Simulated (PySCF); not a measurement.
PySCF input file for C6, SMILES c1c#cc#cc#1, r2SCAN/def2-TZVP. Coordinates come from a r2SCAN-D4/def2-SVP optimisation. The geometry has at least one imaginary mode, so it is a saddle point at that level.

```python
import numpy as np
from pyscf import gto, scf, dft, lo
from pyscf.data import radii
from pyscf.prop.polarizability import rks as pol

mol = gto.M(
    atom='''
    C     1.31368902    0.00000000    0.00000000
    C     0.65684451    1.13768807    0.00000000
    C    -0.65684452    1.13768806    0.00000000
    C    -1.31368902    0.00000000    0.00000000
    C    -0.65684451   -1.13768807    0.00000000
    C     0.65684452   -1.13768806    0.00000000
    ''',
    basis='def2-TZVP',
    charge=0,
    spin=0,
    symmetry=True,
    max_memory=1600,
    verbose=4,
)
mf = dft.RKS(mol, xc='r2scan').density_fit(auxbasis='def2-universal-jkfit')
mf.grids.level = 4
mf.conv_tol = 1e-10
mf.max_cycle = 100
mf.kernel()
mf.analyze()

# [left out here: the lines that compute and print the populations, bond orders and multipoles]
```

Log of the run:

```
[...]
MO #110 (B2u #18), energy= 2.47286882712929 occ= 0
MO #111 (B3g #8), energy= 2.51164760117934 occ= 0
MO #112 (B2g #10), energy= 2.51164851595798 occ= 0
MO #113 (B3u #22), energy= 2.53919977848325 occ= 0
MO #114 (B2u #19), energy= 2.53920337327548 occ= 0
MO #115 (B1u #11), energy= 2.54201892918461 occ= 0
MO #116 (Au #7), energy= 2.54201954501729 occ= 0
MO #117 (Ag #24), energy= 2.6711610508866 occ= 0
MO #118 (B1u #12), energy= 2.68549923566362 occ= 0
MO #119 (B3u #23), energy= 2.79883820948634 occ= 0
MO #120 (Ag #25), energy= 2.87016353263146 occ= 0
MO #121 (B1g #17), energy= 2.87016385986936 occ= 0
MO #122 (B3g #9), energy= 2.88492936057599 occ= 0
MO #123 (B2g #11), energy= 2.88492956009758 occ= 0
MO #124 (B3u #24), energy= 2.90067552666212 occ= 0
MO #125 (B2u #20), energy= 2.90067580263074 occ= 0
MO #126 (B1g #18), energy= 2.92499405530842 occ= 0
MO #127 (Au #8), energy= 3.00691647612719 occ= 0
MO #128 (B1u #13), energy= 3.00691704174767 occ= 0
MO #129 (B1u #14), energy= 3.00905810042321 occ= 0
MO #130 (B1g #19), energy= 3.08385322553044 occ= 0
MO #131 (Ag #26), energy= 3.08385336839804 occ= 0
MO #132 (B3g #10), energy= 3.11409975490813 occ= 0
MO #133 (B2g #12), energy= 3.11410285942361 occ= 0
MO #134 (Ag #27), energy= 3.12696960251712 occ= 0
MO #135 (B3g #11), energy= 3.29008703784628 occ= 0
MO #136 (B2g #13), energy= 3.32415616986357 occ= 0
MO #137 (B1g #20), energy= 3.32528583838646 occ= 0
MO #138 (Ag #28), energy= 3.32528613535814 occ= 0
MO #139 (B2u #21), energy= 3.34914129713899 occ= 0
MO #140 (B3u #25), energy= 3.34914134507204 occ= 0
MO #141 (B3u #26), energy= 3.36510584070944 occ= 0
MO #142 (Au #9), energy= 3.44851301576803 occ= 0
MO #143 (Au #10), energy= 3.47380050811667 occ= 0
MO #144 (B1u #15), energy= 3.47380152170313 occ= 0
MO #145 (B2u #22), energy= 3.56226229193046 occ= 0
MO #146 (B2u #23), energy= 3.57950240022342 occ= 0
MO #147 (B3u #27), energy= 3.57950244747765 occ= 0
MO #148 (B1g #21), energy= 3.68675031827397 occ= 0
MO #149 (B3g #12), energy= 3.70922514694294 occ= 0
MO #150 (B2g #14), energy= 3.70922564803641 occ= 0
MO #151 (B1g #22), energy= 3.91853241773862 occ= 0
MO #152 (Ag #29), energy= 3.91853936114683 occ= 0
MO #153 (B1u #16), energy= 3.92370190616684 occ= 0
MO #154 (Au #11), energy= 3.92370234034992 occ= 0
MO #155 (B2u #24), energy= 3.96823157163183 occ= 0
MO #156 (B3u #28), energy= 3.98569830071882 occ= 0
MO #157 (B2g #15), energy= 4.28355638091824 occ= 0
MO #158 (Ag #30), energy= 4.31209361650089 occ= 0
MO #159 (B1g #23), energy= 4.44834722098193 occ= 0
MO #160 (Ag #31), energy= 4.44835106216307 occ= 0
MO #161 (Au #12), energy= 4.46510370367486 occ= 0
MO #162 (B1u #17), energy= 4.46510443993889 occ= 0
MO #163 (B2g #16), energy= 4.46570330671131 occ= 0
MO #164 (B3g #13), energy= 4.46570480449122 occ= 0
MO #165 (B3u #29), energy= 4.53480544899114 occ= 0
MO #166 (B2u #25), energy= 4.53480570604346 occ= 0
MO #167 (B1g #24), energy= 4.55229806599299 occ= 0
MO #168 (Ag #32), energy= 4.55229917610704 occ= 0
MO #169 (B3u #30), energy= 4.64275346279178 occ= 0
MO #170 (B3u #31), energy= 4.690950356313 occ= 0
MO #171 (B2u #26), energy= 4.69095058942224 occ= 0
MO #172 (B2g #17), energy= 4.83882405998423 occ= 0
MO #173 (B1g #25), energy= 4.97774512904599 occ= 0
MO #174 (Ag #33), energy= 4.97774711133842 occ= 0
MO #175 (Au #13), energy= 4.99345849744529 occ= 0
MO #176 (B1g #26), energy= 5.10037627946086 occ= 0
MO #177 (B3u #32), energy= 5.24157158722969 occ= 0
MO #178 (B3u #33), energy= 5.32602201781705 occ= 0
MO #179 (B2u #27), energy= 5.32602249073965 occ= 0
MO #180 (B1g #27), energy= 5.76114271505831 occ= 0
MO #181 (Ag #34), energy= 21.3658512882266 occ= 0
MO #182 (B3u #34), energy= 22.3732309379142 occ= 0
MO #183 (B2u #28), energy= 22.3732334433593 occ= 0
MO #184 (Ag #35), energy= 22.6091036128664 occ= 0
MO #185 (B1g #28), energy= 22.6091058321499 occ= 0
MO #186 (B3u #35), energy= 23.0810432705688 occ= 0
 ** Mulliken pop on meta-lowdin orthogonal AOs  **
 ** Mulliken pop  **
pop of  0 C 1s            1.99991
pop of  0 C 2s            0.98611
pop of  0 C 3s            0.00659
pop of  0 C 4s            0.00029
pop of  0 C 5s            0.00014
pop of  0 C 2px           0.98968
pop of  0 C 2py           0.99254
pop of  0 C 2pz           0.99601
pop of  0 C 3px           0.00343
pop of  0 C 3py           0.00944
pop of  0 C 3pz           0.00152
pop of  0 C 4px           0.00064
pop of  0 C 4py           0.00058
pop of  0 C 4pz           0.00012
pop of  0 C 3dxy          0.00336
pop of  0 C 3dyz          0.00054
pop of  0 C 3dz^2         0.00273
pop of  0 C 3dxz          0.00117
pop of  0 C 3dx2-y2       0.00113
pop of  0 C 4dxy          0.00008
pop of  0 C 4dyz          0.00014
pop of  0 C 4dz^2         0.00026
pop of  0 C 4dxz          0.00002
pop of  0 C 4dx2-y2       0.00045
pop of  0 C 4f-3          0.00039
pop of  0 C 4f-2          0.00000
pop of  0 C 4f-1          0.00053
pop of  0 C 4f+0          0.00032
pop of  0 C 4f+1          0.00043
pop of  0 C 4f+2          0.00015
pop of  0 C 4f+3          0.00129
pop of  1 C 1s            1.99991
pop of  1 C 2s            0.98611
pop of  1 C 3s            0.00659
pop of  1 C 4s            0.00029
pop of  1 C 5s            0.00014
pop of  1 C 2px           0.99183
pop of  1 C 2py           0.99040
pop of  1 C 2pz           0.99601
pop of  1 C 3px           0.00794
pop of  1 C 3py           0.00493
pop of  1 C 3pz           0.00152
pop of  1 C 4px           0.00060
pop of  1 C 4py           0.00062
pop of  1 C 4pz           0.00012
pop of  1 C 3dxy          0.00168
pop of  1 C 3dyz          0.00102
pop of  1 C 3dz^2         0.00273
pop of  1 C 3dxz          0.00070
pop of  1 C 3dx2-y2       0.00280
pop of  1 C 4dxy          0.00036
pop of  1 C 4dyz          0.00005
pop of  1 C 4dz^2         0.00026
pop of  1 C 4dxz          0.00011
pop of  1 C 4dx2-y2       0.00017
pop of  1 C 4f-3          0.00039
pop of  1 C 4f-2          0.00011
pop of  1 C 4f-1          0.00046
pop of  1 C 4f+0          0.00032
pop of  1 C 4f+1          0.00051
pop of  1 C 4f+2          0.00004
pop of  1 C 4f+3          0.00129
pop of  2 C 1s            1.99991
pop of  2 C 2s            0.98611
pop of  2 C 3s            0.00659
pop of  2 C 4s            0.00029
pop of  2 C 5s            0.00014
pop of  2 C 2px           0.99183
pop of  2 C 2py           0.99040
pop of  2 C 2pz           0.99601
pop of  2 C 3px           0.00794
pop of  2 C 3py           0.00493
pop of  2 C 3pz           0.00152
pop of  2 C 4px           0.00060
pop of  2 C 4py           0.00062
pop of  2 C 4pz           0.00012
pop of  2 C 3dxy          0.00168
pop of  2 C 3dyz          0.00102
pop of  2 C 3dz^2         0.00273
pop of  2 C 3dxz          0.00070
pop of  2 C 3dx2-y2       0.00280
pop of  2 C 4dxy          0.00036
pop of  2 C 4dyz          0.00005
pop of  2 C 4dz^2         0.00026
pop of  2 C 4dxz          0.00011
pop of  2 C 4dx2-y2       0.00017
pop of  2 C 4f-3          0.00039
pop of  2 C 4f-2          0.00011
pop of  2 C 4f-1          0.00046
pop of  2 C 4f+0          0.00032
pop of  2 C 4f+1          0.00051
pop of  2 C 4f+2          0.00004
pop of  2 C 4f+3          0.00129
pop of  3 C 1s            1.99991
pop of  3 C 2s            0.98611
pop of  3 C 3s            0.00659
pop of  3 C 4s            0.00029
pop of  3 C 5s            0.00014
pop of  3 C 2px           0.98968
pop of  3 C 2py           0.99254
pop of  3 C 2pz           0.99601
pop of  3 C 3px           0.00343
pop of  3 C 3py           0.00944
pop of  3 C 3pz           0.00152
pop of  3 C 4px           0.00064
pop of  3 C 4py           0.00058
pop of  3 C 4pz           0.00012
pop of  3 C 3dxy          0.00336
pop of  3 C 3dyz          0.00054
pop of  3 C 3dz^2         0.00273
pop of  3 C 3dxz          0.00117
pop of  3 C 3dx2-y2       0.00113
pop of  3 C 4dxy          0.00008
pop of  3 C 4dyz          0.00014
pop of  3 C 4dz^2         0.00026
pop of  3 C 4dxz          0.00002
pop of  3 C 4dx2-y2       0.00045
pop of  3 C 4f-3          0.00039
pop of  3 C 4f-2          0.00000
pop of  3 C 4f-1          0.00053
pop of  3 C 4f+0          0.00032
pop of  3 C 4f+1          0.00043
pop of  3 C 4f+2          0.00015
pop of  3 C 4f+3          0.00129
pop of  4 C 1s            1.99991
pop of  4 C 2s            0.98611
pop of  4 C 3s            0.00659
pop of  4 C 4s            0.00029
pop of  4 C 5s            0.00014
pop of  4 C 2px           0.99183
pop of  4 C 2py           0.99040
pop of  4 C 2pz           0.99601
pop of  4 C 3px           0.00794
pop of  4 C 3py           0.00493
pop of  4 C 3pz           0.00152
pop of  4 C 4px           0.00060
pop of  4 C 4py           0.00062
pop of  4 C 4pz           0.00012
pop of  4 C 3dxy          0.00168
pop of  4 C 3dyz          0.00102
pop of  4 C 3dz^2         0.00273
pop of  4 C 3dxz          0.00070
pop of  4 C 3dx2-y2       0.00280
pop of  4 C 4dxy          0.00036
pop of  4 C 4dyz          0.00005
pop of  4 C 4dz^2         0.00026
pop of  4 C 4dxz          0.00011
pop of  4 C 4dx2-y2       0.00017
pop of  4 C 4f-3          0.00039
pop of  4 C 4f-2          0.00011
pop of  4 C 4f-1          0.00046
pop of  4 C 4f+0          0.00032
pop of  4 C 4f+1          0.00051
pop of  4 C 4f+2          0.00004
pop of  4 C 4f+3          0.00129
pop of  5 C 1s            1.99991
pop of  5 C 2s            0.98611
pop of  5 C 3s            0.00659
pop of  5 C 4s            0.00029
pop of  5 C 5s            0.00014
pop of  5 C 2px           0.99183
pop of  5 C 2py           0.99040
pop of  5 C 2pz           0.99601
pop of  5 C 3px           0.00794
pop of  5 C 3py           0.00493
pop of  5 C 3pz           0.00152
pop of  5 C 4px           0.00060
pop of  5 C 4py           0.00062
pop of  5 C 4pz           0.00012
pop of  5 C 3dxy          0.00168
pop of  5 C 3dyz          0.00102
pop of  5 C 3dz^2         0.00273
pop of  5 C 3dxz          0.00070
pop of  5 C 3dx2-y2       0.00280
pop of  5 C 4dxy          0.00036
pop of  5 C 4dyz          0.00005
pop of  5 C 4dz^2         0.00026
pop of  5 C 4dxz          0.00011
pop of  5 C 4dx2-y2       0.00017
pop of  5 C 4f-3          0.00039
pop of  5 C 4f-2          0.00011
pop of  5 C 4f-1          0.00046
pop of  5 C 4f+0          0.00032
pop of  5 C 4f+1          0.00051
pop of  5 C 4f+2          0.00004
pop of  5 C 4f+3          0.00129
 [note: PySCF takes these on meta-Lowdin orbitals]
 ** Mulliken atomic charges  **
charge of    0C =      0.00000
charge of    1C =     -0.00000
charge of    2C =     -0.00000
charge of    3C =      0.00000
charge of    4C =     -0.00000
charge of    5C =     -0.00000
Dipole moment(X, Y, Z, Debye): -0.00000,  0.00000,  0.00000
Mulliken charges [ 0. -0. -0.  0. -0. -0.] spin [0. 0. 0. 0. 0. 0.]
lowdin charges [ 0. -0. -0.  0. -0. -0.] spin [0. 0. 0. 0. 0. 0.]
meta_lowdin charges [ 0. -0. -0.  0. -0. -0.] spin [0. 0. 0. 0. 0. 0.]
IAO charges [ 0. -0. -0.  0. -0. -0.] spin [0. 0. 0. 0. 0. 0.]
bond order C1-C2: Mayer 1.820, Wiberg (Lowdin) 1.893
bond order C1-C3: Mayer 0.061, Wiberg (Lowdin) 0.400
bond order C2-C3: Mayer 1.820, Wiberg (Lowdin) 1.893
bond order C1-C4: Mayer 0.173, Wiberg (Lowdin) 0.214
bond order C2-C4: Mayer 0.061, Wiberg (Lowdin) 0.400
bond order C3-C4: Mayer 1.820, Wiberg (Lowdin) 1.893
bond order C1-C5: Mayer 0.061, Wiberg (Lowdin) 0.400
bond order C2-C5: Mayer 0.173, Wiberg (Lowdin) 0.214
bond order C3-C5: Mayer 0.061, Wiberg (Lowdin) 0.400
bond order C4-C5: Mayer 1.820, Wiberg (Lowdin) 1.893
bond order C1-C6: Mayer 1.820, Wiberg (Lowdin) 1.893
bond order C2-C6: Mayer 0.061, Wiberg (Lowdin) 0.400
bond order C3-C6: Mayer 0.173, Wiberg (Lowdin) 0.214
bond order C4-C6: Mayer 0.061, Wiberg (Lowdin) 0.400
bond order C5-C6: Mayer 1.820, Wiberg (Lowdin) 1.893
dipole / D [-0.  0.  0.] traceless quadrupole (Buckingham) / D A [[ 0.3485  0.      0.    ]
 [ 0.      0.3485  0.    ]
 [ 0.      0.     -0.697 ]]
ESP charges [ 0.0008 -0.0004 -0.0004  0.0008 -0.0004 -0.0004]
Isotropic polarizability 58.8551474103
Polarizability anisotropy 42.01191933
```

Self-consistency was reached.
